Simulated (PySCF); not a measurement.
CH₈Cl₂Si₃, SMILES [SiH3]C[Si]([SiH3])(Cl)Cl. Heavy atoms are numbered as in [SiH3:1][CH2:2][Si:3]([SiH3:4])([Cl:5])[Cl:6]. Hydrogens are named by the atom that carries them.

Coordinates come from a B3LYP-D3(BJ)/def2-SVP optimisation. The structure was generated by enumeration, and PubChem lists no compound with its InChIKey, so it may never have been made. Other conformers were not sampled.

Computed with PBE/def2-TZVP run with PySCF.

ESP charges are fitted to the potential on shells at 1.4 to 2.0 van der Waals radii. Atomic charges (e), one atom of each kind:

```
atom        ESP fit  meta-Löwdin    IAO  Löwdin  Mulliken
----------  -------  -----------  -----  ------  --------
Si1 (SiH3)     0.26         0.43   0.57    0.22      0.12
C2 (CH2)      -0.35        -0.68  -0.84   -0.52     -0.37
Si3            0.12         0.73   0.81   -0.47      0.41
Si4 (SiH3)     0.07         0.16   0.24    0.12      0.00
Cl5           -0.12        -0.28  -0.30    0.23     -0.20
H on Si1      -0.05        -0.08  -0.11   -0.03     -0.02
H on C2        0.16         0.15   0.18    0.16      0.15
H on Si4      -0.01        -0.05  -0.08   -0.02      0.00
```

Computed Mayer and Wiberg (Löwdin basis) orders of the bonds:
| bond | Mayer | Wiberg |
|---|---|---|
| Si1–C2 | 0.97 | 1.20 |
| C2–Si3 | 0.98 | 1.20 |
| Si3–Si4 | 0.93 | 1.09 |
| Si3–Cl5 | 1.16 | 1.77 |
| Si3–Cl6 | 1.15 | 1.76 |
